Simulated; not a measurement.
All-electron atom: Am78+ in [Ne] 3s2 3p5.

All-electron calculation, non-relativistic Kohn-Sham, LDA (Slater exchange, Perdew-Wang correlation), spin-unpolarised, spherical densities, point nucleus; relativity is left out, which matters for an element this heavy. Program: a radial shooting solver on a logarithmic mesh with Libxc functionals.

Energy parts (eV):
part                       energy
total                  -544855.65
kinetic                 544805.05
electron-nucleus      -1130140.81
Hartree                  45713.57
exchange-correlation     -5233.47

Orbitals (lengths in bohr, moments of r in powers of bohr; r(90%) holds 90 % of the orbital's charge):
orbital  occ.  eigenvalue (eV)      <r>  r(90%)       <r^4>
1s          2        -114228.1  0.01592  0.0283   2.880e-07
2s          2        -25381.65  0.06586   0.101  0.00004252
2p          6        -24874.85  0.05548  0.0892  0.00002614
3s          2        -10485.47   0.1542   0.223    0.001051
3p          5        -10286.03   0.1448   0.213   0.0008747

The highest occupied level is 3p at -10286.0 eV. Summed over all electrons, <r^2> = 0.2079 bohr^2, which gives a Langevin (diamagnetic) susceptibility term of -0.165 x 10^-6 cm^3/mol.

Cost: the calculation behind this took 0.04 s (wall time) on one thread (processor not recorded).
